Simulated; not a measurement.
A set of 12 reactions (group exchange), with CCSD(T)/CBS values in kJ/mol:

| reaction | ΔE |
| --- | --- |
| `[NH2][GeH2][NH2]` + `N[SiH](F)F` → `[NH2][GeH2][Si](N)(F)F` + NH₃ | 13.2 |
| `[CH3][AlH][B](C)F` + GeH₄ → `C[B](F)[GeH3]` + `[CH3][AlH2]` | -30.0 |
| `[InH2][CH]1C[SiH2]1` + `C=CC` → `C=C[CH2][InH2]` + `C1C[SiH2]1` | 12.2 |
| `[SiH3]CC=S` + `BC=C` → `C=CBC[SiH3]` + `C=S` | -33.1 |
| `C[SiH](Cl)CF` + `O[SiH2]S` → `C[SiH](Cl)[SiH2]O` + `FCS` | 107.5 |
| `CC(=N)BO` + `BC(=C)CI` → `BC(=C)BO` + `CC(=N)CI` | -23.7 |
| `CO[SiH2]S` + `C=[CH][AlH2]` → `C=[C]([AlH2])[SiH2]S` + CH₃OH | 65.0 |
| `C[S][Hf]([Cl])([S]C)[S]C` + `C=C(F)SC` → `C[S][Hf]([S]C)([S]C)[S]C` + `C=C(F)Cl` | 113.5 |
| `BCB(B)F` + `Cl[CH2][GeH3]` → `B[CH](Cl)[GeH3]` + `BCBF` | -49.2 |
| `B[SiH](C)CF` + `OB[SiH3]` → `B[SiH2]BO` + `C[SiH2]CF` | -8.7 |
| `[F][GaH][O][SiH3]` + `C#CC=S` → `[SiH3]C#CC=S` + `[OH][GaH][F]` | 64.3 |
| `[SiH3][SiH]1O[SiH2][SiH2]1` + `[CH3][GeH2][F]` → `[CH3][GeH]([F])[SiH3]` + `O1[SiH2][SiH2][SiH2]1` | -9.6 |

Program: an electronic-structure code. Geometries: PBE0-D4/def2-TZVP. ΔE: electronic, gas phase. CBS: MP2 limit from def2 TZ/QZ plus the TZ coupled-cluster correction, frozen cores. This one scheme is used for every species. DFT in def2-TZVPP. B3LYP here is the variant with VWN-RPA as its local correlation; programs differ in this. Elements past krypton have def2 core potentials. For Ga, Ge, Hf, I, In outer-core shells are correlated without core-valence functions, which leaves a few kJ/mol of doubt a bond. Scalar relativity is left out up to krypton. One conformer a species, not always the lowest. Close contacts that the SMILES don't draw, and that count in the energies: S···Al 2.57 Å in `C=[C]([AlH2])[SiH2]S`; H···Hf 2.72 Å in `C[S][Hf]([Cl])([S]C)[S]C`; H···Hf 2.72 Å in `C[S][Hf]([S]C)([S]C)[S]C`.

Question: Give the mean, mean absolute and largest difference (level minus CCSD(T)/CBS, kJ/mol) for: r2SCAN-D4, B3LYP-D4, ωB97M-V, B2PLYP, r2SCAN, PBE0, B3LYP, CCSD/def2-TZVPP, CCSD(T)/def2-TZVPP, HF/def2-QZVPP, SCS-MP2/def2-QZVPP, HF/CBS(def2), MP2/CBS(def2), CCSD/CBS(def2). (Best estimate.)

Answer: Computed: 
```
             level  mean  mean absolute  largest
         r2SCAN-D4  -2.3            3.8     -7.3
          B3LYP-D4   0.0            2.6     -7.8
           ωB97M-V   0.2            1.5      3.9
            B2PLYP   2.3            2.7     10.7
            r2SCAN  -1.8            3.7      6.2
              PBE0  -2.2            5.0    -10.0
             B3LYP   2.4            4.2     14.5
   CCSD/def2-TZVPP   2.6            2.9      7.5
CCSD(T)/def2-TZVPP   0.6            1.1      3.1
     HF/def2-QZVPP  12.7           13.6     41.9
SCS-MP2/def2-QZVPP   2.9            3.4     10.5
      HF/CBS(def2)  12.8           13.6     42.1
     MP2/CBS(def2)  -0.2            3.2     -7.8
    CCSD/CBS(def2)   2.0            2.2      6.9
```

The largest T1 diagnostic in the set is 0.016, for `C=S` (customary mark 0.02).

CCSD(T)/CBS is a level of theory with its own doubt, and the functionals carry their triple-zeta basis error, so these figures describe this set and don't rank the functionals.

Wall times of runs on species here (4 to 21 atoms): PBE0-D4/def2-TZVPP single point (48 runs), 0.46 to 6 s each on 2 to 4 threads, plus one NVIDIA H100 GPU for 3 of the runs; r2SCAN-D4/def2-TZVPP single point (48 runs), 1.4 to 10 s each on 2 to 4 threads, plus one NVIDIA H100 GPU for 3 of the runs; wB97M-V/def2-TZVPP single point (48 runs), 1.9 to 23 s each on 2 to 4 threads, plus one NVIDIA H100 GPU for 3 of the runs; CCSD(T)/def2-QZVPP single point (7 runs), 6 s to 6.2 min each on 2 threads, plus one NVIDIA H100 GPU for 2 of the runs; PBE0-D4/def2-TZVP relaxation (48 runs), 2.4 s to 3.7 min each on 2 to 4 threads, plus one NVIDIA H100 GPU for 5 of the runs; PBE0-D4/def2-TZVP vibrational analysis (36 runs), 7.5 s to 3.9 min each on 2 to 4 threads, plus one NVIDIA H100 GPU for 2 of the runs. They ran on various AMD EPYC, Arm Neoverse and Intel Xeon processors (where recorded). Some hosts and some GPUs were shared with other jobs. The program was a development build.
